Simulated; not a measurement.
Cr4+, configuration [Ar] 3d2 (the NIST ground configuration).

Method: Dirac Kohn-Sham, PBE, spin-unpolarised, spherical densities, finite nucleus; open shells are shared between the two j in proportion to 2j + 1; Fermi nuclear charge, rms radius 3.6452 fm; computed with a radial shooting solver on a logarithmic mesh with Libxc functionals.

Energy parts (eV):
| part | energy |
|---|---|
| total | -28484.601 |
| kinetic | 28823.740 |
| electron-nucleus | -66809.235 |
| Hartree | 10777.146 |
| exchange-correlation | -1276.253 |

Orbitals (lengths in bohr, moments of r in powers of bohr; r(90%) holds 90 % of the orbital's charge):
orbital	occ.	eigenvalue (eV)	<r^4>	r(90%)
1s1/2	2	-5941.068	0.00007594	0.114
2s1/2	2	-730.0211	0.01803	0.455
2p1/2	2	-629.2090	0.01378	0.424
2p3/2	4	-620.5704	0.01430	0.428
3s1/2	2	-132.7647	1.222	1.30
3p1/2	2	-104.2058	1.580	1.39
3p3/2	4	-103.0854	1.629	1.40
3d3/2	0.8	-58.0722	3.294	1.67
3d5/2	1.2	-57.9457	3.320	1.67
4s1/2	0	-40.6782	43.98	3.18
4p1/2	0	-33.4317	66.40	3.53
4p3/2	0	-33.2443	67.74	3.55

The highest occupied level is 3d5/2 at -57.946 eV. Summed over all electrons, <r^2> = 10.92 bohr^2, which gives a Langevin (diamagnetic) susceptibility term of -8.64 x 10^-6 cm^3/mol. The density falls to 0.001 e/bohr^3 at r = 2.54 bohr.

The calculation behind this needed 0.08 s (wall time) on one thread of Arm Neoverse V2. The host was shared with other jobs.
